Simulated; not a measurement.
Pulling on the B1–H2 bond in BH5O (SMILES B.O) (multiplicity 1 held, fragments rigid). Energies count from the point at 1.199 Å.
Geometry at that point (charge 0, multiplicity 1):
```xyz
7

B      0.87513     0.07070     0.37828
H      1.25509    -1.06675     0.38231
H      1.39181     0.79227    -0.43629
H      0.66168     0.56389     1.45037
O     -0.73149    -0.11392    -0.23248
H     -0.68943    -0.48883    -1.12210
H     -1.14292     0.75733    -0.30587
```

R- and RO- levels are restricted; in cc, def2 and unpolarised 6-31G sets they are followed outwards from rest. Unrestricted levels (U-) break spin symmetry where that is lower. Curves can end on different states.

Correlated levels freeze the cores.

Programs: an electronic-structure code (Gaussian orbitals).

### Question
One of these levels gives 103.50 kcal/mol for the energy at R = 3.838 Å. Which one is it?
A) R-r2SCAN/cc-pVTZ
B) R-CCSD/cc-pVTZ
C) U-r2SCAN/cc-pVTZ
D) R-HF/cc-pVTZ

### Answer
C, U-r2SCAN/cc-pVTZ. The others give 154.82 (R-HF/cc-pVTZ), 129.78 (R-r2SCAN/cc-pVTZ), 117.95 (R-CCSD/cc-pVTZ). This far out, restricted CCSD ends too high, as do R-HF and R-r2SCAN: that is a failure of these methods on a broken bond, not the bond's true energy.

Doubts at one or more of the structures used: a restricted determinant that unrestricted orbitals would lower (R-HF/cc-pVTZ, R-r2SCAN/cc-pVTZ, R-CCSD/cc-pVTZ); a spin-contaminated determinant (U-r2SCAN/cc-pVTZ); other coupled-cluster roots lie near (R-CCSD/cc-pVTZ); T1 above 0.05 (R-CCSD/cc-pVTZ).

The program is a quantum-chemistry and plane-wave code.
